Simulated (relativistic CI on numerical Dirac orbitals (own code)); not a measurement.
# Electric-dipole transitions in Th XLVII

Computed by Dirac-Coulomb-Breit CI, separate exchange-only KLI orbitals for each configuration, a model potential for QED, unscaled Slater integrals (own radial code, finite nucleus).

Configuration list (outside the closed core [Ar] 3d10): 4s2.4p6.4d8, 4s2.4p6.4d7.4f, 4s2.4p5.4d9, 4s2.4p5.4d8.4f, 4s.4p6.4d9, 4s.4p6.4d8.4f, 4s2.4p6.4d7.5s, 4s2.4p6.4d6.4f.5s, 4s2.4p6.4d7.5p, 4s2.4p5.4d8.5s, 4s2.4p6.4d7.5f, 4p6.4d9.4f, 4s2.4p6.4d6.5s.5p, 4s.4p6.4d7.4f.5s, 4s2.4p5.4d8.5d, 4s2.4p6.4d7.6p, 4s.4p6.4d8.5p, 4s2.4p6.4d7.6f, 4s2.4p5.4d8.5g, 4p6.4d9.5p, 4s2.4p5.4d8.6s, 4p6.4d8.4f.5s, 4s2.4p6.4d7.7p, 4p6.4d10, 4p5.4d10.4f, 4p6.4d9.5s, 4p5.4d10.5s, 4p5.4d9.4f.5s. Double excitations out of closed p, d and f shells are left out; levels of such configurations are missing from the list, as are those of other unlisted configurations, and high levels can miss mixing partners. These lack a partner that the ground configuration has and come out too high: 4s2.4p5.4d8.5d, 4s2.4p5.4d8.5g, 4s2.4p5.4d8.6s.

```tsv
λ vac (Å)	Lower	Upper	A (s⁻¹)	log gf	S velocity/length
24.112	4s2.4p6.4d8 3F_3 [4]	4s2.4p5.4d9 1F°_3 [238]	3.12e+12	0.28	0.93
24.490	4s2.4p6.4d8 1G_4 [7]	4s2.4p5.4d9 1F°_3 [238]	8.23e+12	0.71	0.92
24.523	4s2.4p6.4d8 3P_2 [5]	4s2.4p5.4d9 3P°_2 [234]	4.67e+12	0.32	0.92
25.140	4s2.4p6.4d8 3F_2 [8]	4s2.4p5.4d9 3F°_2 [294]	6.57e+12	0.49	0.91
33.157	4s2.4p6.4d8 3F_3 [4]	4s2.4p6.4d7.4f 3G°_3 [209]	1.82e+12	0.32	0.73
33.207	4s2.4p6.4d8 3F_4 [1]	4s2.4p6.4d7.4f 3D°_3 [151]	6.42e+12	0.87	0.72
33.254	4s2.4p6.4d8 1D_2 [2]	4s2.4p6.4d7.4f 1D°_2 [160]	7.70e+12	0.80	0.77
33.332	4s2.4p6.4d8 1D_2 [2]	4s2.4p6.4d7.4f 1F°_3 [159]	3.52e+12	0.61	0.76
33.345	4s2.4p6.4d8 3F_3 [4]	4s2.4p6.4d7.4f 3F°_3 [207]	2.85e+12	0.52	0.74
33.359	4s2.4p6.4d8 1D_2 [2]	4s2.4p6.4d7.4f 3G°_3 [158]	2.56e+12	0.48	0.76
33.372	4s2.4p6.4d8 3P_2 [5]	4s2.4p6.4d7.4f 3D°_2 [212]	4.02e+12	0.53	0.73
33.374	4s2.4p6.4d8 1S_0 [3]	4s2.4p6.4d7.4f 1P°_1 [175]	7.06e+12	0.55	0.74
33.380	4s2.4p6.4d8 3F_4 [1]	4s2.4p6.4d7.4f 3F°_4 [149]	7.13e+12	1.03	0.71
33.380	4s2.4p6.4d8 1D_2 [2]	4s2.4p6.4d7.4f 1P°_1 [157]	7.10e+12	0.55	0.69
33.382	4s2.4p6.4d8 3F_4 [1]	4s2.4p6.4d7.4f 3G°_5 [148]	6.96e+12	1.11	0.79
33.461	4s2.4p6.4d8 1G_4 [7]	4s2.4p6.4d7.4f 1H°_5 [213]	7.10e+12	1.12	0.81
33.520	4s2.4p6.4d8 3F_3 [4]	4s2.4p6.4d7.4f 3D°_2 [206]	4.13e+12	0.54	0.70
33.591	4s2.4p6.4d8 3P_1 [6]	4s2.4p6.4d7.4f 3D°_2 [212]	2.77e+12	0.37	0.74
33.626	4s2.4p6.4d8 3P_2 [5]	4s2.4p6.4d7.4f 3G°_3 [209]	5.09e+12	0.78	0.76
33.644	4s2.4p6.4d8 3F_3 [4]	4s2.4p6.4d7.4f 3G°_4 [205]	6.01e+12	0.96	0.78
33.757	4s2.4p6.4d8 3F_2 [8]	4s2.4p6.4d7.4f 3G°_3 [222]	6.82e+12	0.91	0.77
33.809	4s2.4p6.4d8 1G_4 [7]	4s2.4p6.4d7.4f 1G°_4 [210]	5.75e+12	0.95	0.66
34.073	4s2.4p6.4d8 1G_4 [7]	4s2.4p6.4d7.4f 3F°_3 [207]	3.01e+12	0.56	0.73
34.133	4s2.4p6.4d8 3P_2 [5]	4s2.4p6.4d7.4f 3D°_1 [204]	3.93e+12	0.31	0.67
35.741	4s2.4p6.4d8 3F_2 [8]	4s2.4p6.4d7.4f 3F°_2 [221]	2.79e+12	0.43	0.68
39.379	4s2.4p6.4d7.4f 5I°_8 [27]	4s2.4p5.4d8.4f 5H_7 [307]	2.55e+12	0.95	0.85
39.392	4s2.4p6.4d7.4f 3I°_7 [16]	4s2.4p5.4d8.4f 3H_6 [287]	2.42e+12	0.86	0.85
39.437	4s2.4p6.4d7.4f 3H°_6 [15]	4s2.4p5.4d8.4f 3G_5 [283]	1.48e+12	0.58	0.84
41.761	4s2.4p6.4d7.4f 3H°_6 [15]	4s2.4p5.4d8.4f 5H_6 [252]	1.17e+12	0.60	0.90
42.010	4s2.4p6.4d7.4f 3I°_7 [16]	4s2.4p5.4d8.4f 3I_7 [251]	1.06e+12	0.63	0.91
```

Terms are leading LS components. Brackets give the number of a level in order of energy, since labels repeat. The list gives strong lines, with weight on those to low levels, among the lowest 400 of 5120 levels, so that lines to higher ones, which can be the strongest, are missing. Levels whose partners in the same complex of configurations lie outside the list can be far off, and so can their lines. Rates are taken at the computed energies, electric ones in the length gauge. A velocity-to-length ratio far from 1 marks an uncertain rate.

At this charge energies of transitions that change n are usually good to better than 1 %, and those within a shell (Δn = 0) to a few per cent.

LS names give the leading component of a level, which can be under half, so a name can repeat, a term be missing and a line seem to break the LS rules.

The run behind this took 6.3 s (wall time) on one thread of Intel Xeon Platinum 8375C (Ice Lake). The host was shared with other jobs, which can slow a run.
